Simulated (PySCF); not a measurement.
States of one metal complex from SC-NEVPT2 in the d shell, PySCF, above the ground state:

```tsv
2S+1	degeneracy	energy / cm⁻¹	f (electric dipole)
5	3	0	–
5	2	8544	1.8e-04
3	3	13976	–
1	1	15750	–
3	3	17507	–
3	3	20842	–
3	3	22131	–
1	3	22682	–
3	2	23200	–
3	3	23531	–
3	3	27118	–
3	1	27757	–
```

Q: Which of these complexes, all computed at model or optimised geometries, gave the data?
A. [Fe(NCS)6]4- (d6, octahedral)
B. [MnF4]- (d4, tetrahedral)
C. [FeCl4]2- (d6, tetrahedral)
D. FeF2 (d6, linear)

A: B. [MnF4]- (d4, tetrahedral) has 5T2, then 5E at 8544, 3T1 at 13976 cm⁻¹ (NEVPT2). The others: FeF2 (d6, linear) has 5Δg, then 5Σg+ at 8132, 5Πg at 9383 cm⁻¹ (NEVPT2); [Fe(NCS)6]4- (d6, octahedral) has 5T2g-like, then 5T2g-like at 29, 5T2g-like at 34 cm⁻¹ (NEVPT2); [FeCl4]2- (d6, tetrahedral) has 5E, then 5T2 at 2888, 3T1 at 18528 cm⁻¹ (NEVPT2).

On [MnF4]-: The geometry is a model, and the complex may not exist in this form. The ground state is orbitally degenerate in this regular structure, which would distort (Jahn–Teller). NEVPT2 lifts 5E from 7056 to 8544 cm⁻¹; on the d shell alone such lifts tend to overshoot. NEVPT2 on the d shell alone tends to put d–d bands too high for such charged or covalently bound ions.

Time and hardware: 4 timed runs behind this (inputs of 3 to 19 atoms) took 7.1 s to 2.6 min of wall time each, on one thread of various Arm Neoverse and Intel Xeon processors. The hosts were shared with other jobs, which can slow a run.
